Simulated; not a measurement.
Results of a calculation; reference values are marked as such.
Fractional charge and spin in the 6d shell of seaborgium: the spin-up occupation runs from 1 to 2 and the spin-down occupation from 0 to 1; the fullest corner is Sg+, [Rn] 5f14 7s2 6d(up 2, down 1). Level of theory: scalar-relativistic Kohn-Sham, r2SCAN, spin-polarised, spherical densities, finite nucleus; meta-GGA in the generalised Kohn-Sham scheme; Fermi nuclear charge, rms radius of each element as measured or else 0.836 A^(1/3) + 0.57 fm (a radial shooting solver on a logarithmic mesh with Libxc functionals). Energy (eV) minus the two flat planes that join the four corners (they meet along the diagonal where the two added fractions sum to one electron); zero is where a piecewise linear energy would lie.

down \ up       1     1.5       2
0           0.000  -1.272   0.000
0.5        -1.242   0.234  -1.112
1           0.000  -1.142   0.000

Corners above the fullest one (they belong to Sg2+ and the next ion): (up 2, down 0) 15.801 eV, (up 1, down 1) 16.736 eV, (up 1, down 0) 43.024 eV. With half an added electron in each spin the energy lies 0.234 eV from the planes, and with half an added electron in spin up alone -1.272 eV. The planes are only a guide here: the flat-plane condition holds for ground states with one frontier orbital, while this shell is degenerate and averaged over m.

Time and hardware: 9 timed runs behind this needed 0.32 to 0.35 s of wall time each (median 0.34 s), on one thread (processor not recorded).
